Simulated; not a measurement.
One change: `C=C(C)BC` becomes `C=C(C)C=S`.

PBE0-D4/def2-TZVP geometries, multiplicity 1. Each molecule was computed in one conformer, which needn't be the lowest.

| property | `C=C(C)BC` |
| --- | --- |
| HOMO–LUMO gap (PBE/def2-TZVPP) / eV | 4.22 |
| HOMO energy (PBE/def2-TZVPP) / eV | -6.67 |
| LUMO energy (ωB97M-V/def2-TZVPP) / eV | 0.54 |
| HOMO–LUMO gap (B3LYP/def2-TZVPP) / eV | 5.82 |
| size of the dipole moment (PBE/def2-TZVPP) / D | 0.73 |
| HOMO–LUMO gap (ωB97M-V/def2-TZVPP) / eV | 10.47 |

Problem. What does the change do to each property? (Best estimate.)

Solution. Computed: 
```json
{"property": "HOMO–LUMO gap (PBE/def2-TZVPP) / eV", "`C=C(C)C=S`": "1.77", "shift": "-2.45"}
{"property": "HOMO energy (PBE/def2-TZVPP) / eV", "`C=C(C)C=S`": "-5.20", "shift": "1.47"}
{"property": "LUMO energy (ωB97M-V/def2-TZVPP) / eV", "`C=C(C)C=S`": "-0.55", "shift": "-1.09"}
{"property": "HOMO–LUMO gap (B3LYP/def2-TZVPP) / eV", "`C=C(C)C=S`": "3.43", "shift": "-2.39"}
{"property": "size of the dipole moment (PBE/def2-TZVPP) / D", "`C=C(C)C=S`": "2.67", "shift": "1.94"}
{"property": "HOMO–LUMO gap (ωB97M-V/def2-TZVPP) / eV", "`C=C(C)C=S`": "8.15", "shift": "-2.32"}
```

With PBE0 the HOMO rises by 1.27 eV and the LUMO falls by 1.12 eV, so the gap narrows by about 2.39 eV. PBE moves the HOMO by 1.47 eV and ωB97M-V by 1.23 eV. Dipoles are sizes alone; their direction can turn.

B3LYP here is the variant with VWN-RPA as its local correlation; programs differ in this.

Positive LUMOs are unbound, so they and the gaps depend on the basis.

Wall-clock times of runs on species here (11 to 14 atoms): PBE0-D4/def2-TZVPP single point (2 runs), 2.5 to 2.9 s each; B97M-V/def2-TZVPP single point, 9.5 s; wB97M-V/def2-TZVPP single point (2 runs), 11 s each; PBE0-D4/def2-TZVP relaxation (2 runs), 39 to 55 s each; PBE0-D4/def2-TZVP vibrational analysis, 2.4 min. They ran on 4 threads of Arm Neoverse V1 or Arm Neoverse V2 (where recorded). Some hosts were shared, so the times are rough. The program was a development build.
